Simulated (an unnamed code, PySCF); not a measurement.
oxalic acid (C2H2O4), SMILES O=C(O)C(=O)O. Atoms are numbered in the order given.

```xyz
8

O     -0.9593    -1.4723     0.0000
C      0.1617    -0.7528     0.0000
O      1.2726    -1.2020     0.0000
C     -0.1617     0.7528     0.0000
O      0.9593     1.4723     0.0000
O     -1.2726     1.2020     0.0000
H     -0.6938    -2.4060     0.0000
H      0.6938     2.4060     0.0000
```
Charge 0, spin multiplicity 1.

Coordinates come from a ωB97X-D3(BJ)/def2-SVP optimisation. The values are those of a single conformer.

Vertical ionisation energy (IE) and electron affinity (EA) in eV. Rows of orbital energies are one-electron estimates. Where ΔSCF, EOM or ADC give a negative EA the extra electron is unbound and the value depends on the basis.

```json
[
 {"level": "−ε(HOMO), −ε(LUMO), r2SCAN/def2-TZVP (PySCF)", "IE": "6.91", "EA": "2.93"},
 {"level": "−ε(HOMO), −ε(LUMO), PBE/def2-TZVP (PySCF)", "IE": "6.55", "EA": "3.03"},
 {"level": "ΔSCF, PBE0/def2-SVPD (unnamed code), final states of multiplicity 2 and 2", "IE": "10.74", "EA": "0.06"},
 {"level": "ΔSCF, PBE/def2-SVPD (unnamed code), final states of multiplicity 2 and 2", "IE": "10.20", "EA": "0.02"}
]
```

Q: What vertical singlet–triplet gap does ΔSCF give with PBE0/def2-SVPD (unnamed code) and with PBE/def2-SVPD (unnamed code)? (Estimate from the structure and the level; the computed values follow.)

A: 3.69 and 3.34 eV (triplet above singlet where positive).
